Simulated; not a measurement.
The numbers below are computed, except where a source is named.
All-electron atom: Lv in [Rn] 5f14 6d10 7s2 7p4 (a chosen configuration; the ground configuration is not known). Code: a radial shooting solver on a logarithmic mesh with Libxc functionals. Model: scalar-relativistic Kohn-Sham, SCAN, spin-polarised, spherical densities, finite nucleus; open shells are filled with parallel spins first (spin-orbit coupling, left out, can overturn this in heavy ions); meta-GGA in the generalised Kohn-Sham scheme; Fermi nuclear charge, rms radius 6.12 fm (estimated from 0.836 A^(1/3) + 0.57 fm).

Unscreened Slater integrals over Kohn-Sham orbitals (cm^-1). They are taken over the spin-up orbitals.

| integral | value |
|---|---|
| F0(7p,7p) | 66504 |
| F2(7p,7p) | 36118 |
| F0(7p,7s) | 76989 |
| G1(7p,7s) | 37471 |
| F0(7p,6d) | 81731 |
| F2(7p,6d) | 27136 |
| G1(7p,6d) | 11127 |
| G3(7p,6d) | 9056.2 |
| F0(7p,6p) | 84128 |
| F2(7p,6p) | 19682 |
| G0(7p,6p) | 2820.8 |
| G2(7p,6p) | 3974.1 |
| F0(7s,7s) | 98671 |
| F0(7s,6d) | 112340 |
| G2(7s,6d) | 36418 |
| F0(7s,6p) | 119270 |
| G1(7s,6p) | 14542 |
| F0(6d,6d) | 140430 |
| F2(6d,6d) | 75541 |
| F4(6d,6d) | 51177 |
| F0(6d,6p) | 158060 |
| F2(6d,6p) | 80081 |
| G1(6d,6p) | 91441 |
| G3(6d,6p) | 58125 |
| F0(6p,6p) | 187350 |
| F2(6p,6p) | 103250 |

Derived for the open shells (J is the average intra-shell exchange parameter used in DFT+U). 7p: J = F2/5 = 7224 cm^-1.

The calculation behind this took 0.73 s (wall time) on one thread (processor not recorded).
